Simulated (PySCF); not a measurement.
Species: C4H7F5N2Si.
Atom-mapped SMILES: `[CH3:1][NH:2][SiH2:3]/[N:4]=[CH:5]/[C:6]([F:7])([F:8])[C:9]([F:10])([F:11])[F:12]` (hydrogens: H13, H14, H15 on C1; H16 on N2; H17, H18 on Si3; H19 on C5)

Method used: PBE0-D3(BJ)/def2-SVP geometry optimisation, gas phase in PySCF 2.14.0.

Question: List the bond lengths, angles and torsions at this level.

Answer: 
```tsv
bond	length (bohr)	order
C1–N2	2.730	single
N2–Si3	3.238	single
Si3–N4	3.358	single
N4=C5	2.372	double
C5–C6	2.874	single
C6–F7	2.521	single
C6–F8	2.554	single
C6–C9	2.910	single
C9–F10, C9–F11, C9–F12	2.508	single
C1–H13, C1–H14, C1–H15	2.085	single
N2–H16	1.916	single
Si3–H17	2.810	single
Si3–H18	2.834	single
C5–H19	2.102	single
```

Bonds in one row agree within 0.02 bohr and their mean is given. Orders are formal, as drawn. A selection of angles:
```tsv
angle	degrees
C1–N2–Si3	125.2
N2–Si3–N4	112.9
Si3–N4–C5	123.7
N4–C5–C6	121.0
C5–C6–F7	111.5
C5–C6–F8	108.6
C5–C6–C9	112.7
F7–C6–F8	109.0
F7–C6–C9	108.0
C6–C9–F10	109.5
C6–C9–F12	110.8
F10–C9–F11	108.6
H16–N2–C1	114.1
H16–N2–Si3	117.4
```

Dihedral angles: C1–N2–Si3–N4 76° (synclinal); N2–Si3–N4–C5 -120° (anticlinal); Si3–N4–C5–C6 178° (antiperiplanar); N4–C5–C6–F7 -16° (synperiplanar); C5–C6–C9–F10 57° (synclinal). The mirror-image conformer, all signs reversed, is as good.

Si3 (SiH2 silicon) is distorted tetrahedral (angles from 105.4° to 113.1°). The 2 N–Si bonds span 1.713 Å (N2–Si3, drawn single) to 1.777 Å (Si3–N4, drawn single), a spread of 0.064 Å. The C–F distances run from 1.324 Å (C9–F12, drawn single) to 1.351 Å (C6–F8, drawn single), a spread of 0.027 Å. N2 (silicon-bound nitrogen) is almost planar (angles 125.2°, 117.4° and 114.1°, sum 356.8°, 0.14 Å off the plane of its three neighbours). The 2 C–N bonds span 1.255 Å (N4=C5, drawn double) to 1.445 Å (C1–N2, drawn single), a spread of 0.190 Å. Of the pairs four or more bonds apart, F10···H19 is among the closest relative to their van der Waals radii: 2.78 Å, 104 % of the sum of Bondi's values.

Point group: C1 (no symmetry element, even within 0.4 Å). No frequency check. One conformer, not necessarily the lowest.

Cost: the PBE0-D3(BJ)/def2-SVP geometry optimisation behind this (19 atoms in its input) took 7.7 min of wall time on 2 threads of AMD EPYC 7B13, with a peak memory of 1.1 GiB. The host was shared with other jobs, which can slow a run.
